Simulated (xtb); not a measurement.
xtb input (GFN1-xTB):

```bash
xtb mol.xyz --gfn 1 --opt tight --chrg 0 --uhf 0
```
mol.xyz:
```
2

Ag    -0.00000000    -0.00000000    -0.32092593
F      0.00000000     0.00000000     1.67594652
```

End of the output:

```
         :::::::::::::::::::::::::::::::::::::::::::::::::::::
         ::                     SUMMARY                     ::
         :::::::::::::::::::::::::::::::::::::::::::::::::::::
         :: total energy              -8.950623650998 Eh    ::
         :: gradient norm              0.000271971354 Eh/a0 ::
         :: HOMO-LUMO gap              2.316852268265 eV    ::
         ::.................................................::
         :: SCC energy                -8.950975165960 Eh    ::
         :: -> electrostatic           0.096138016448 Eh    ::
         :: repulsion energy           0.000515925395 Eh    ::
         :: dispersion energy         -0.000164410433 Eh    ::
         :: halogen bond corr.         0.000000000000 Eh    ::
         :: add. restraining           0.000000000000 Eh    ::
         :: total charge               0.000000000000 e     ::
         :::::::::::::::::::::::::::::::::::::::::::::::::::::

           -------------------------------------------------
          |                Property Printout                |
           -------------------------------------------------

    * Orbital Energies and Occupations

         #    Occupation            Energy/Eh            Energy/eV
      -------------------------------------------------------------
         1        2.0000           -0.7314257             -19.9031
         2        2.0000           -0.5053909             -13.7524
         3        2.0000           -0.4893252             -13.3152
         4        2.0000           -0.4893252             -13.3152
         5        2.0000           -0.4807003             -13.0805
         6        2.0000           -0.4807003             -13.0805
         7        2.0000           -0.4422495             -12.0342
         8        2.0000           -0.4422495             -12.0342
         9        2.0000           -0.4232637             -11.5176 (HOMO)
        10                         -0.3381209              -9.2007 (LUMO)
        11                         -0.2319613              -6.3120
        12                         -0.2319613              -6.3120
        13                         -0.0687982              -1.8721
      -------------------------------------------------------------
                  HL-Gap            0.0851428 Eh            2.3169 eV
             Fermi-level           -0.3806923 Eh          -10.3592 eV

  Mulliken/CM5 charges         n(s)   n(p)   n(d)
     1Ag    0.47760  0.53502   0.288  0.319  9.916
     2F    -0.47760 -0.53502   1.868  5.610  0.000

Wiberg/Mayer (AO) data.
largest (>0.10) Wiberg bond orders for each atom

 ---------------------------------------------------------------------------
     #   Z sym  total        # sym  WBO       # sym  WBO       # sym  WBO
 ---------------------------------------------------------------------------
     1  47 Ag   0.916 --     2 F    0.916
     2   9 F    0.916 --     1 Ag   0.916
 ---------------------------------------------------------------------------

Topologies differ in total number of bonds
Writing topology from bond orders to xtbtopo.mol

 dipole moment from electron density (au)
     X       Y       Z
   0.0000  -0.0000  -2.4208  total (Debye):    6.153

           -------------------------------------------------
          |                Geometry Summary                 |
           -------------------------------------------------

      molecular mass/u    :      126.8665528
   center of mass at/Å    :        0.0000000       0.0000000      -0.0218921
  moments of inertia/u·Å² :        0.0000000E+00   0.6441158E+02   0.6441158E+02
rotational constants/cm⁻¹ :             Infinity   0.2617174E+00   0.2617174E+00

optimized geometry written to: xtbopt.xyz

           -------------------------------------------------
          | TOTAL ENERGY               -8.950623650998 Eh   |
          | GRADIENT NORM               0.000271971354 Eh/α |
          | HOMO-LUMO GAP               2.316852268265 eV   |
           -------------------------------------------------

------------------------------------------------------------------------
Note: The following floating-point exceptions are signalling: IEEE_DIVIDE_BY_ZERO IEEE_DENORMAL
normal termination of xtb
------------------------------------------------------------------------
 total:
 SCF:
 ANC optimizer:
```
